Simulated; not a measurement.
Computed with an electronic-structure code on PBE0-D4/def2-TZVP structures; ΔE is electronic, products minus reactants. CCSD(T)/CBS adds triple-zeta CCSD(T) − MP2 to the extrapolated MP2 energy (def2 sets, frozen cores). This one scheme is used for every species. DFT in def2-TZVPP. Triplets are unrestricted, without spin–orbit coupling.

Reaction (formal loss of a carbene): `C[SiH]([AlH2])Cl` → `[AlH2][SiH2]Cl` + `[CH2]` (triplet)

(1) Is it downhill or uphill in electronic energy at CCSD(T)/CBS, and by how much? (An estimate is asked.)

(2) What do these levels give: r2SCAN0-D4, PBE, RPA@PBE/def2-TZVPP, SCS-MP2/def2-TZVPP, CCSD(T)/def2-TZVPP, MP2/def2-QZVPP? (Estimate.)

Largest T1 diagnostic among the species: 0.011.

## Answers

(1) Computed: Uphill: ΔE = +114.8 kcal/mol.

(2) The program gave: r2SCAN0-D4 108.9, PBE 114.6, RPA@PBE/def2-TZVPP 109.2, SCS-MP2/def2-TZVPP 114.9, CCSD(T)/def2-TZVPP 111.8, MP2/def2-QZVPP 117.2 kcal/mol.

At CCSD(T), def2-SVP lies −6.8 kcal/mol from the extrapolated value and def2-TZVPP −3.0 kcal/mol. From PBE to PBE0 (25 % exact exchange), in def2-TZVPP and without D4, ΔE moves by −1.8 kcal/mol. Leaving LDA and LC-ωPBE aside and taking each functional with its dispersion term where it has one, the values, not all of them listed here, spread over 8.0 kcal/mol, from r2SCAN0-D4 to ωB97X-V. LDA lies +17.2 kcal/mol from PBE without D4.

Wall times of runs on species here (3 to 10 atoms): CCSD(T)/def2-SVP single point (3 runs), 0.46 to 3.9 s each; r2SCAN0-D4/def2-TZVPP single point (3 runs), 0.81 to 9.5 s each; MP2/def2-QZVPP single point (2 runs), 12 to 32 s each; PBE0-D4/def2-TZVP vibrational analysis (3 runs), 1.9 s to 3.5 min each. They ran on 2 threads of AMD EPYC 7R13 or Arm Neoverse V1. The hosts were shared, and the program was a development build.
